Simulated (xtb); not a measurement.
O₃W, singlet, from a rough starting geometry (GFN-xTB shapes and energies of metal compounds can be far from the true ones). The start is almost planar and the optimisation stays so; no frequencies were run to tell whether it ends in a minimum or at a saddle towards a pyramid.

Input for xtb:
```
$ xtb mol.xyz --gfn 2 --opt vtight --json

# file mol.xyz
4

W     -0.02382478     0.00958201    -0.00215331
O      1.58067462    -0.35669547    -0.69901301
O     -0.48875571    -0.86686536     1.42901290
O     -1.02847066     1.12363200    -0.73055428
```

Q: What total energy at the end of the optimisation does GFN2-xTB (xtb 6.7.1) give?

A: -14.5848 Eh

Q: Estimate the HOMO-LUMO gap that GFN2-xTB returns for this input.

A: 1.90 eV
